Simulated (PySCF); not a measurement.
In2(mu-NH2)2(F)4 (F4H4In2N2), SMILES [NH2][In]([F])[F].[NH2][In]([F])[F] (of the two monomers; the molecule is their bridged dimer), neutral, multiplicity 1. Atoms are numbered in the order given.

```xyz
12

In     0.0000     0.0000     1.6173
In     0.0000     0.0000    -1.6173
N     -1.4901     0.0000     0.0000
H     -2.1020    -0.8210     0.0000
H     -2.1020     0.8210     0.0000
F      0.0000     1.7275     2.5378
F      0.0000    -1.7275     2.5378
N      1.4901     0.0000     0.0000
H      2.1020    -0.8210     0.0000
H      2.1020     0.8210     0.0000
F      0.0000     1.7275    -2.5378
F      0.0000    -1.7275    -2.5378
```
Charge 0, spin multiplicity 1.

Geometry optimised at r2SCAN-D4/def2-SVP. The isomer is the one that the SMILES or the coordinates give; other isomers of the formula were not compared. The def2 effective core potentials stand for the cores of In; spin–orbit coupling is left out. The values are those of a single conformer.

Calculation: TDA-M06-2X/def2-SVPD (PySCF).

Vertical excitations. The molecule is in vacuum. State labels are in the subgroup D2h.

Computed UV-visible absorptions:
```
state  symmetry  energy (eV)  λ (nm)      f                                                main pairs
-----  --------  -----------  ------  -----  --------------------------------------------------------
S1          B2g         6.50     191  0.000                                            HOMO→LUMO 89 %
S2          B1u         7.06     176  0.479                                          HOMO−1→LUMO 83 %
S3           Au         7.45     166  0.000                      HOMO−7→LUMO 62 %, HOMO−6→LUMO+1 24 %
S4          B1g         7.46     166  0.000                      HOMO−6→LUMO 63 %, HOMO−7→LUMO+1 24 %
S5          B3g         7.47     166  0.000                      HOMO−3→LUMO 59 %, HOMO−4→LUMO+1 19 %
S6           Ag         7.49     166  0.000  HOMO−5→LUMO 61 %, HOMO−8→LUMO+1 15 %, HOMO−1→LUMO+1 10 %
T1          B2g         6.10     203      0                                            HOMO→LUMO 84 %
T2          B1u         6.27     198      0                                          HOMO−1→LUMO 79 %
```
Triplets are in the Tamm–Dancoff approximation.
